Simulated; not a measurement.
Nb2+, configuration [Kr] 4d3 (the NIST ground configuration).

Calculated with a radial shooting solver on a logarithmic mesh with Libxc functionals: Dirac Kohn-Sham, Wu-Cohen GGA, spin-unpolarised, spherical densities, finite nucleus; open shells are shared between the two j in proportion to 2j + 1; Fermi nuclear charge, rms radius 4.324 fm.

Energy parts (eV):
| part | energy |
|---|---|
| total | -103911.884 |
| kinetic | 107561.051 |
| electron-nucleus | -250288.802 |
| Hartree | 42021.511 |
| exchange-correlation | -3205.645 |

Orbitals (lengths in bohr, moments of r in powers of bohr; r(max) is where P^2 peaks):
orbital	occ.	eigenvalue (eV)	r(max)	<r>
1s1/2	2	-18813.84	0.02349	0.03610
2s1/2	2	-2646.275	0.1333	0.1578
2p1/2	2	-2430.654	0.1039	0.1346
2p3/2	4	-2334.860	0.1076	0.1391
3s1/2	2	-456.0486	0.3958	0.4433
3p1/2	2	-374.8138	0.3832	0.4387
3p3/2	4	-359.2944	0.3925	0.4493
3d3/2	4	-215.6132	0.3328	0.4311
3d5/2	6	-212.7243	0.3355	0.4346
4s1/2	2	-75.8336	1.030	1.155
4p1/2	2	-53.2955	1.104	1.270
4p3/2	4	-51.1518	1.129	1.301
4d3/2	1.2	-19.1913	1.440	1.839
4d5/2	1.8	-18.9898	1.452	1.854

The highest occupied level is 4d5/2 at -18.990 eV. The electron density at the nucleus is 8.243e+04 e/bohr^3. Summed over all electrons, <r^2> = 30.98 bohr^2, which gives a Langevin (diamagnetic) susceptibility term of -24.5 x 10^-6 cm^3/mol.

Time and hardware: the run behind this needed 0.12 s of wall time on one thread (processor not recorded).
